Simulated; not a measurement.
U III, 90 electrons, occupied as [Rn] 5f3.75 6d0.25 (fractional occupations, a model configuration).

All-electron calculation, Dirac Kohn-Sham, exchange-only LDA, spin-unpolarised, spherical densities, finite nucleus; open shells are shared between the two j in proportion to 2j + 1; Fermi nuclear charge, rms radius 5.8571 fm. Program: a radial shooting solver on a logarithmic mesh with Libxc functionals.

Energy parts (eV):
part                   energy
total              -763019.65
kinetic             932894.03
electron-nucleus  -1967462.50
Hartree             283910.57
exchange            -12361.75

Orbitals (lengths in bohr, moments of r in powers of bohr; <r^-3> diverges for s and p1/2; r(90%) holds 90 % of the orbital's charge):
| orbital | occ. | eigenvalue (eV) | <r^4> | <r^2> | <r^-3> | r(90%) | small-component weight |
|---|---|---|---|---|---|---|---|
| 1s1/2 | 2 | -115567.7 | 1.968e-07 | 0.0002625 | - | 0.0253 | 1.27e-01 |
| 2s1/2 | 2 | -21593.58 | 0.00002669 | 0.003865 | - | 0.0895 | 3.00e-02 |
| 2p1/2 | 2 | -20851.25 | 0.00001522 | 0.002659 | - | 0.0775 | 3.02e-02 |
| 2p3/2 | 4 | -17028.59 | 0.00002873 | 0.003823 | 35310 | 0.0910 | 2.55e-02 |
| 3s1/2 | 2 | -5456.325 | 0.0009496 | 0.02500 | - | 0.218 | 1.03e-02 |
| 3p1/2 | 2 | -5112.645 | 0.0008033 | 0.02243 | - | 0.209 | 1.03e-02 |
| 3p3/2 | 4 | -4232.113 | 0.001276 | 0.02855 | 8753 | 0.235 | 8.89e-03 |
| 3d3/2 | 4 | -3676.809 | 0.0008077 | 0.02142 | 1559 | 0.210 | 8.78e-03 |
| 3d5/2 | 6 | -3497.938 | 0.0009223 | 0.02305 | 1200 | 0.217 | 8.44e-03 |
| 4s1/2 | 2 | -1394.977 | 0.01931 | 0.1160 | - | 0.459 | 3.73e-03 |
| 4p1/2 | 2 | -1239.140 | 0.01962 | 0.1156 | - | 0.462 | 3.64e-03 |
| 4p3/2 | 4 | -1009.364 | 0.02996 | 0.1433 | 2308 | 0.513 | 3.10e-03 |
| 4d3/2 | 4 | -758.1215 | 0.03145 | 0.1427 | 385.5 | 0.522 | 2.90e-03 |
| 4d5/2 | 6 | -715.8366 | 0.03536 | 0.1515 | 288.6 | 0.537 | 2.77e-03 |
| 4f5/2 | 6 | -385.3435 | 0.03784 | 0.1454 | 71.15 | 0.546 | 2.43e-03 |
| 4f7/2 | 8 | -374.3295 | 0.04006 | 0.1498 | 66.59 | 0.554 | 2.38e-03 |
| 5s1/2 | 2 | -316.5338 | 0.3500 | 0.4992 | - | 0.944 | 1.20e-03 |
| 5p1/2 | 2 | -255.7627 | 0.4208 | 0.5424 | - | 0.990 | 1.11e-03 |
| 5p3/2 | 4 | -201.1560 | 0.6514 | 0.6743 | 545.8 | 1.10 | 9.25e-04 |
| 5d3/2 | 4 | -111.7770 | 1.126 | 0.8611 | 74.84 | 1.27 | 7.31e-04 |
| 5d5/2 | 6 | -103.7186 | 1.286 | 0.9192 | 55.17 | 1.31 | 6.90e-04 |
| 6s1/2 | 2 | -57.2862 | 8.758 | 2.466 | - | 2.11 | 2.86e-04 |
| 6p1/2 | 2 | -39.9400 | 14.48 | 3.120 | - | 2.40 | 2.26e-04 |
| 6p3/2 | 4 | -31.2711 | 25.14 | 4.098 | 82.78 | 2.76 | 1.72e-04 |
| 5f5/2 | 1.60714 | -13.2053 | 19.50 | 2.882 | 5.407 | 2.51 | 2.80e-04 |
| 6d3/2 | 0.1 | -12.7681 | 136.8 | 9.131 | 5.691 | 4.24 | 7.46e-05 |
| 5f7/2 | 2.14286 | -12.4221 | 23.00 | 3.104 | 4.865 | 2.61 | 2.65e-04 |
| 6d5/2 | 0.15 | -12.1694 | 159.8 | 9.888 | 4.068 | 4.41 | 6.84e-05 |

The highest occupied level is 6d5/2 at -12.169 eV. The density falls to 0.001 e/bohr^3 at r = 3.95 bohr. The electron density at the nucleus is 6.108e+06 e/bohr^3. Summed over all electrons, <r^2> = 60.03 bohr^2, which gives a Langevin (diamagnetic) susceptibility term of -47.5 x 10^-6 cm^3/mol.

Run time: the calculation behind this took 0.19 s of wall time on one thread (processor not recorded).
